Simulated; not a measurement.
The numbers below are computed, except where a source is named.
Species: Bh II. Configuration: [Rn] 5f14 6d5 7s1 (not the ground configuration). Level of theory: scalar-relativistic Kohn-Sham, LDA (Slater exchange, VWN5 correlation), spin-polarised, spherical densities, point nucleus; open shells are filled with parallel spins first (spin-orbit coupling, left out, can overturn this in heavy ions) (a radial shooting solver on a logarithmic mesh with Libxc functionals).

Normalised radial functions P(r) = r R(r), r in bohr:

```
   r/bohr * 5f up, o 6d up, + 7s down (the largest magnitude, 1.19, reaches the edge; | marks zero, & curves that meet)
0.0006411                             &+
0.0008759                             &+
 0.001197                             &+
 0.001648                             &+
 0.002251                             &+
 0.003076                             &+
 0.004202                             &+
  0.00574                             &+
 0.007842                             &+
  0.01071                             &
  0.01475                            +&
  0.02016                           + *o
  0.02754                           + *o
  0.03762                            +|*o
  0.05139                             + *o
  0.07021                             | + &
  0.09592                             | +o    *
   0.1321                            &|            *
   0.1805                        o+   |              *
   0.2465                        o  + |          *
   0.3368                           * |o  +
   0.4601           *                 |   +  o
   0.6286  *                       +  |     o
   0.8588    *                +    o  |
    1.183             *  o          + |
    1.616            o        *       |        +
    2.207              o           *  |               +
    3.015                   o        *|             +
    4.119                         o   *       +
    5.628                            o*  +
    7.689                             &+
```

5f up: eigenvalue -44.094 eV, 1 radial node at r = 0.326 bohr, <r> = 0.834 bohr, 90 % of the charge inside 1.29 bohr. 6d up: eigenvalue -13.214 eV, 3 radial nodes at r = 0.126, 0.325, 0.785 bohr, <r> = 2.08 bohr, 90 % of the charge inside 3.17 bohr. 7s down (empty): eigenvalue -12.697 eV, 6 radial nodes at r = 0.0112, 0.0486, 0.126, 0.273, 0.560, 1.24 bohr, <r> = 2.79 bohr, 90 % of the charge inside 4.09 bohr.

The calculation behind this took 0.44 s of wall time on one thread (processor not recorded).
